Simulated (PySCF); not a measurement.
Calculated NMR parameters of C[C@H]1CC[Si]2(CCCC2)C1

```
Formula                               : C9H18Si
SMILES                                : C[C@H]1CC[Si]2(CCCC2)C1
Point group of the computed structure : C1
Degrees of unsaturation               : 2
Carbon signals                        : 9
Proton signals                        : 16
```

Atoms are numbered as in `[CH3:1][C@H:2]1[CH2:3][CH2:4][Si:5]2([CH2:6][CH2:7][CH2:8][CH2:9]2)[CH2:10]1`; H(Xn) means a hydrogen on atom n. Ha(C3), Ha(C4), Ha(C10) are cis to C1 on the ring; Ha(C6), Ha(C7), Ha(C8), Ha(C9) are pro-R; Hb(C6), Hb(C7), Hb(C8), Hb(C9) are pro-S; Hb(C3), Hb(C4), Hb(C10) are trans to C1 on the ring.

Fast rotation and ring inversion assumed for equivalent nuclei, relativity neglected, one computed conformer, gas phase. Shieldings: GIAO PBE0/pcSseg-1; geometry from PBE0-D3(BJ)/def2-SVP; PySCF 2.14.

δ = σ(ref) − σ, references computed at the same level: $^{1}$H (σ = 31.27 ppm), $^{13}$C (σ = 184.41 ppm), $^{29}$Si (σ = 351.99 ppm) vs TMS.

```tsv
carbon	δC, type	δH (multiplicity)	HMBC from (2–3 bonds)	span of the C tensor (ppm)
C1	25.0, CH3	1.08 (d)	Hb(C3), H(C2), Hb(C10), Ha(C3), Ha(C10)	43
C2	38.7, CH	1.32 (m)	Hb(C3), H(C1), Hb(C10), Ha(C4), Ha(C3), Hb(C4), Ha(C10)	34
C3	38.7, CH2	Hb(C3) 1.78 (m); Ha(C3) 0.74 (m)	H(C2), H(C1), Hb(C10), Ha(C4), Hb(C4), Ha(C10)	46
C4	15.5, CH2	Ha(C4) 0.81 (m); Hb(C4) 0.57 (m)	Hb(C3), H(C2), Hb(C10), Ha(C6), Ha(C9), Ha(C3), Hb(C6), Hb(C9), Ha(C10)	30
C6	14.6, CH2	Hb(C6) 0.40 (m); Ha(C6) 0.82 (m)	Hb(C7), Hb(C8), Ha(C7), Ha(C8), Hb(C10), Ha(C4), Ha(C9), Hb(C4), Hb(C9), Ha(C10)	25
C7	30.4, CH2	Hb(C7) 1.91 (m); Ha(C7) 1.04 (m)	Hb(C8), Ha(C8), Ha(C6), Ha(C9), Hb(C6), Hb(C9)	35
C8	30.3, CH2	Hb(C8) 1.90 (m); Ha(C8) 1.03 (m)	Hb(C7), Ha(C7), Ha(C6), Ha(C9), Hb(C6), Hb(C9)	35
C9	14.9, CH2	Hb(C9) 0.38 (m); Ha(C9) 0.79 (m)	Hb(C7), Hb(C8), Ha(C7), Ha(C8), Hb(C10), Ha(C6), Ha(C4), Hb(C4), Hb(C6), Ha(C10)	25
C10	23.2, CH2	Ha(C10) 0.04 (m); Hb(C10) 0.82 (m)	Hb(C3), H(C2), H(C1), Ha(C6), Ha(C4), Ha(C9), Ha(C3), Hb(C4), Hb(C6), Hb(C9)	38
```

Other nuclei:
```csv
atoms,nucleus,environment,δ (ppm),σ (ppm)
Si5,$^{29}$Si,"silicon bonded to 4 C, in a 5-membered ring",40.6,311.4
```

- Carbon types of the structure: 1 × CH, 7 × CH2, 1 × CH3, which accounts for all hydrogens.
- δC 38.7: sp3 CH in a ring; saturated and bonded to C and H only.
- δC 38.7, 30.4, 30.3: sp3 CH2 in a ring; aliphatic region, no heteroatom directly attached.
- δC 25.0: methyl carbon; saturated and bonded to C and H only.
- δH 1.08: hydrogen on a methyl carbon; far from electronegative atoms and π systems.
- δH 0.82, 0.82, 0.81, 0.79, 0.57, 0.40, 0.38, 0.04: hydrogen on an sp3 CH2 bonded to Si; an electropositive neighbour shields it, as in TMS itself.

Shifts are as computed. Against solution values, carbons near 30 ppm lie about +2 ppm off and those near 130 ppm about +5 ppm. Of 1211 compounds with measured shifts, 218 miss one by over three times the rms of a fit or turn the order of signals round; such compounds aren't used in these exercises. No couplings were computed; multiplicities are counted from neighbouring protons, with m where these are inequivalent, close in shift, in a saturated or five-membered ring or joined by F or P, and br s for small geminal =CH2 splittings.

Time and hardware: the PBE0/pcSseg-1 NMR shielding run behind this (28 atoms in its input) took 75 s of wall time on one thread (processor not recorded).
